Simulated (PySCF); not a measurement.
Calculation: TPSSh-D3(BJ)/def2-TZVP // PBE0-D3(BJ)/def2-SVP run with PySCF. All species are isolated molecules in the gas phase. One relaxed conformer stands for a flexible species; it need not be the lowest. Excitations are Tamm–Dancoff values on a coarser integration grid. The basis has no diffuse functions, so Rydberg states are missing or too high.

Reference species (SMILES): `C[N](C)[In]([Cl])[Cl]` (C–N–In–Cl torsion 180°) (neutral, multiplicity 1).

The S1 oscillator strength comes out as 0.008 and the S1–T1 gap (TDA) is 0.39 eV. The S1 excitation (TDA) is 2.98 eV. The HOMO comes out as -6.00 eV.

Changed species: `C[N](C)[In]([N](C)C)[N](C)C` (3 of 3 Cl replaced by N(CH3)2; the reference has 1 of 3 Cl replaced by N(CH3)2).

Task: Predict the effect on the S1 oscillator strength, S1–T1 gap (TDA), S1 excitation (TDA) and HOMO.

Result: the S1 oscillator strength hardly moves; the S1–T1 gap (TDA) falls by 0.02 eV, to 0.37 eV; the S1 excitation (TDA) rises by 0.44 eV, to 3.42 eV; the HOMO rises by 1.05 eV, to -4.95 eV.
